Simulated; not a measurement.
Values are calculated unless marked as measured or tabulated.
Kinetic energies: the exact non-interacting value of the Kohn-Sham orbitals and orbital-free approximations, as 100 (|E| - |E exact|)/|E exact|, negative where the magnitude is too small. Species: N3+ [He] 2s2; Ra+ [Rn] 7s1; Zn [Ar] 3d10 4s2. Level of theory: non-relativistic Kohn-Sham, exchange-only B88, spin-polarised, spherical densities, point nucleus (a radial shooting solver on a logarithmic mesh with Libxc functionals). Every spin shell is full or empty, so the densities are truly spherical. Functionals are evaluated on that one density, not self-consistently.

functional	N3+	Ra+	Zn
exact (hartree)	51.0727	23094.2	1778.12
Thomas-Fermi	-10.59	-4.46	-6.36
TF + vW	+79.31	+29.82	+42.98
TF + vW/9	-0.60	-0.65	-0.88
TF + vW/5	+7.39	+2.39	+3.51
APBEK	-0.55	+0.06	-0.02
revAPBEK	+0.23	+0.19	+0.22
Perdew 92	-0.58	-0.65	-0.86
Thakkar	-0.38	-0.79	-0.56
Pearson	-4.70	-0.79	-1.29
LKT	+51.11	+15.36	+23.32
DePristo-Kress	-1.93	-0.19	-0.20

Run times: 3 timed runs behind this took 0.08 to 0.35 s of wall time each, on one thread (processor not recorded).
